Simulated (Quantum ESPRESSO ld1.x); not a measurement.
Problem. U4+, 88 electrons, occupied as [Rn] 7p2 (not the ground configuration). All-electron calculation, Dirac Kohn-Sham, PW91, spin-unpolarised, spherical densities, point nucleus; open shells are shared between the two j in proportion to 2j + 1. Program: ld1.x of Quantum ESPRESSO 7.5.

Spin-orbit splittings of the eigenvalues, e(l+1/2) - e(l-1/2), with zeta = 2 splitting/(2l+1) and mean radii in bohr:

shell  occ.  splitting (eV)  zeta (eV)  <r> j=l-1/2  <r> j=l+1/2
2p        6            3830       2554      0.04576      0.05599
3p        6           882.6      588.4       0.1382       0.1566
3d       10           178.9      71.57       0.1351       0.1405
4p        6               ?          ?       0.3183       0.3548
4d       10           42.31      16.93       0.3516       0.3625
4f       14           11.03      3.152       0.3518       0.3572
5p        6           54.97      36.65       0.6924       0.7695
5d       10           8.319      3.327       0.8565       0.8827
6p        6           11.31      7.539        1.526        1.696
7p        2           2.708      1.805        3.197        3.470

Estimate the 4p splitting.

Solution. 230.2 eV (zeta = 153.5 eV).

Cost: the calculation behind this needed 0.85 s (wall time) on one thread (processor not recorded).
